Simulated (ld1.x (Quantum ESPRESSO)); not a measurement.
**Configuration tests for Tm (Z = 69) (PAW)**

- Element: thulium
- Generator: ld1.x (Quantum ESPRESSO) 7.5
- Type: PAW
- Functional: PBE
- Relativity: non-relativistic
- Frozen core: [Kr]
- Valence charge: 33
- Reference configuration: 4d10 4f13 5s2 5p6 5d0 6s1.75 6p0.25
- Partial waves: 5s (bound): rcut 1.85, rcutus 2.20 bohr; 6s (bound): rcut 1.85, rcutus 2.20 bohr; 5p (bound): rcut 2.00, rcutus 2.50 bohr; 6p (bound): rcut 2.00, rcutus 2.50 bohr; 4d (bound): rcut 1.05, rcutus 1.15 bohr; 5d (bound, empty): rcut 1.05, rcutus 1.15 bohr; 4f (bound): rcut 0.75, rcutus 0.85 bohr; 4f channel at 0.35 Ry: rcut 0.75, rcutus 0.85 bohr
- Local potential: all-electron potential smoothed inside 1.65 bohr (lloc = -2)
- Core correction: a·sin(br)/r model core, default radius (ld1.x builds one for every PAW set, though the input has nlcc=.false.)
- Augmentation charge: BESSEL, radius 0.75 bohr

Energies are relative to the spin-unpolarised reference configuration 4d10 4f13 5s2 5p6 5d0 6s1.75 6p0.25; without spin polarisation the order of configurations can differ from experiment. Not all tests gave a result: test run stopped at test 4 of 7 (negative rho).

Its overlap operator is not positive definite in a basis up to 400 Ry (lowest eigenvalue p -0.08), so the file is unfit for use: the generalised eigenproblem breaks down once the basis is large enough, and its test numbers describe a broken file.

| valence configuration | charge | ΔE all-electron (eV) | error AE − PS (meV) |
| --- | --- | --- | --- |
| 4d10 4f13 5s2 5p6 5d0 6s2 6p0 | 0 | -0.568 | +0.1 |
| 4d10 4f13 5s2 5p6 5d0 6s1 6p0 | +1 | 5.400 | -5.0 |
| 4d10 4f13 5s2 5p6 5d0 6s0 6p0 | +2 | 16.567 | -57 |

Levels in the configuration 4d10 4f13 5s2 5p6 5d0 6s1 6p0:

```tsv
level	all-electron (eV)	pseudo (eV)
4d	-179.285	-179.027
4f	-13.817	-13.620
5s	-51.136	-51.095
5p	-32.060	-31.944
6s	-8.465	-8.480
```

The ghost test of this file was not conclusive.

Run time: the run behind this took 3.8 s on one thread (processor not recorded).
